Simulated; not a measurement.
Reactions of AlBrH4OSi, SMILES `[AlH2][O][SiH2]Br`.

Computed with an electronic-structure code on PBE0-D4/def2-TZVP structures; ΔE is electronic, products minus reactants. CCSD(T)/CBS is the MP2 limit (def2-TZVPP, def2-QZVPP) plus CCSD(T) − MP2 in def2-TZVPP, frozen cores. This one scheme is used for every species. Double bonds are as drawn, so ΔE can hold a change between cis and trans. Functionals use def2-TZVPP. For Br outer-core shells are correlated without core-valence functions, which leaves a few kJ/mol of doubt a bond. Scalar relativity is left out up to krypton. One conformer a species, not always the lowest. Close contacts that the SMILES don't draw, and that count in the energies: Al···F 2.08 Å in `C=C(F)[SiH2][O][AlH2]`.

```json
{"reaction": "`[AlH2][O][SiH2]Br` + `BOC=N` → `N=C[O][AlH2]` + `BO[SiH2]Br`", "B2PLYP (kJ/mol)": "23", "ωB97X-V (kJ/mol)": "23", "ωB97M-V (kJ/mol)": "23", "HF/CBS(def2) (kJ/mol)": "29"}
{"reaction": "`[AlH2][O][SiH2]Br` + `FCCCCl` → `FC[SiH2]Br` + `[AlH2][O]CCCl`", "B2PLYP (kJ/mol)": "204", "ωB97X-V (kJ/mol)": "200", "ωB97M-V (kJ/mol)": "203", "HF/CBS(def2) (kJ/mol)": "219"}
{"reaction": "`[AlH2][O][SiH2]Br` + `C=C(F)/C=C/F` → `C=C(F)[SiH2][O][AlH2]` + `F/C=C/Br`", "B2PLYP (kJ/mol)": "154", "ωB97X-V (kJ/mol)": "146", "ωB97M-V (kJ/mol)": "146", "HF/CBS(def2) (kJ/mol)": "175"}
{"reaction": "`[AlH2][O][SiH2]Br` + `C#COC` → `C#CO[SiH2]Br` + `C[O][AlH2]`", "B2PLYP (kJ/mol)": "51", "ωB97X-V (kJ/mol)": "51", "ωB97M-V (kJ/mol)": "51", "HF/CBS(def2) (kJ/mol)": "62"}
{"reaction": "`[AlH2][O][SiH2]Br` + `O[SiH3]` → `[SiH3]O[SiH2]Br` + `[OH][AlH2]`", "B2PLYP (kJ/mol)": "6", "ωB97X-V (kJ/mol)": "5", "ωB97M-V (kJ/mol)": "5", "HF/CBS(def2) (kJ/mol)": "11"}
{"reaction": "`[AlH2][O][SiH2]Br` + H₂ → `[SiH3]Br` + `[OH][AlH2]`", "B2PLYP (kJ/mol)": "103", "ωB97X-V (kJ/mol)": "102", "ωB97M-V (kJ/mol)": "104", "HF/CBS(def2) (kJ/mol)": "106"}
{"reaction": "`[AlH2][O][SiH2]Br` + `C=[N][AlH][SiH3]` → `C=[N][AlH][SiH2]Br` + `[AlH2][O][SiH3]`", "B2PLYP (kJ/mol)": "16", "ωB97X-V (kJ/mol)": "16", "ωB97M-V (kJ/mol)": "16", "HF/CBS(def2) (kJ/mol)": "15"}
{"reaction": "`[AlH2][O][SiH2]Br` + `OC(F)(Cl)Br` → `O[SiH2][O][AlH2]` + `FC(Cl)(Br)Br`", "B2PLYP (kJ/mol)": "30", "ωB97X-V (kJ/mol)": "40", "ωB97M-V (kJ/mol)": "37", "HF/CBS(def2) (kJ/mol)": "51"}
{"reaction": "`[AlH2][O][SiH2]Br` + `CC[SiH3]` → `CC[SiH2]Br` + `[AlH2][O][SiH3]`", "B2PLYP (kJ/mol)": "7", "ωB97X-V (kJ/mol)": "8", "ωB97M-V (kJ/mol)": "8", "HF/CBS(def2) (kJ/mol)": "7"}
{"reaction": "`[AlH2][O][SiH2]Br` + `C[O][Al]([SH])[SH]` → `[AlH2][O][SiH2]S` + `C[O][Al]([SH])[Br]`", "B2PLYP (kJ/mol)": "-14", "ωB97X-V (kJ/mol)": "-15", "ωB97M-V (kJ/mol)": "-14", "HF/CBS(def2) (kJ/mol)": "-13"}
```

Give the CCSD(T)/CBS values in the same order. (Estimate.)

Computed: 24, 208, 147, 52, 5, 106, 16, 30, 8, -14 kJ/mol.

Largest T1 diagnostic: 0.015, for `C=[N][AlH][SiH3]`.

Wall-clock times of runs on species here (2 to 12 atoms): PBE0-D4/def2-TZVPP single point (29 runs), 0.05 to 4.9 s each on 2 to 4 threads; B97M-V/def2-TZVPP single point (25 runs), 0.15 to 14 s each on 2 to 4 threads; wB97M-V/def2-TZVPP single point (29 runs), 0.15 to 18 s each on 2 to 4 threads; PBE0-D4/def2-TZVP relaxation (29 runs), 0.15 s to 3.9 min each on 2 to 4 threads, plus one NVIDIA H100 GPU for 2 of the runs; CCSD(T)/def2-QZVPP single point (4 runs), 0.15 to 89 s each on 2 to 4 threads, plus one NVIDIA H100 GPU for one of the runs; PBE0-D4/def2-TZVP vibrational analysis (24 runs), 0.15 s to 3.6 min each on 2 to 4 threads, plus one NVIDIA H100 GPU for one of the runs. They ran on various AMD EPYC, Arm Neoverse and Intel Xeon processors (where recorded). Some hosts and some GPUs were shared, so the times are rough. The program was a development build.
